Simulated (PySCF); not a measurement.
# A computed series [M(OH)2]+

Computed with PySCF 2.14.0, PBE0, def2-SVP on the ligands, density fitting, scalar-relativistic core potentials, no spin-orbit coupling, vacuum. Each member is relaxed from one template within its symmetry. Distances are means of the shortest metal–ligand contacts, charges and spins Mulliken's; removal energies are rigid, with the ligand's formal charge and no counterpoise, so too large; for an anion taken off a cation in vacuum most of it is the attraction of opposite charges, and multiply charged cations can part far more cheaply with an electron moved from ligand to metal. lcecp potentials hold a fixed number of 4f electrons in the core, out of states, spins and gaps.

```tsv
metal	basis on the metal	point group	M–OH (Å)	charge on M (e)	removal of one OH (eV)	strongest infrared band, degenerate modes summed (cm⁻¹)	unstable modes (below −25 cm⁻¹)
Y	def2-SVP with ECP28	C2v	1.940	1.32	17.89	3933	0
Ce	lcecp-1-SVP with ECP47	C2v	2.050	1.48	16.97	554	0
Pm	lcecp-1-SVP with ECP50	C2v	2.009	1.41	17.29	563	0
Ho	lcecp-1-SVP with ECP56	C2v	1.944	1.38	17.86	3942	0
Yb	lcecp-1-SVP with ECP59	C2v	1.915	1.38	18.13	–	0
Tl	def2-SVP with ECP60	C2	1.975	1.14	20.35	3760	0
Lr	Stuttgart RSC 1997 with ECP60	C2v	1.933	1.35	18.34	–	0
```

**Question.** A further member has point group C2v, M–OH (Å) 1.975, charge on M (e) 1.41, removal of one OH (eV) 17.57, strongest infrared band, degenerate modes summed (cm⁻¹) 574, unstable modes (below −25 cm⁻¹) 0. Which metal is it?

**Answer.** Gd, lcecp-1-SVP with ECP53. Other answers can fit too; this one was computed.

From Ce to Yb the M–OH distance shrinks by 0.14 Å, the lanthanide contraction, and the energy to remove one OH rises by 1.17 eV.

One start shape was tried for each, so a minimum needn't be the lowest isomer.

Time and hardware: 32 timed runs behind this (inputs of 5 atoms) took 0.2 s to 1.8 min of wall time each (median 15 s), on 2 threads of various AMD EPYC and Arm Neoverse processors. The hosts were shared, so the times are rough.
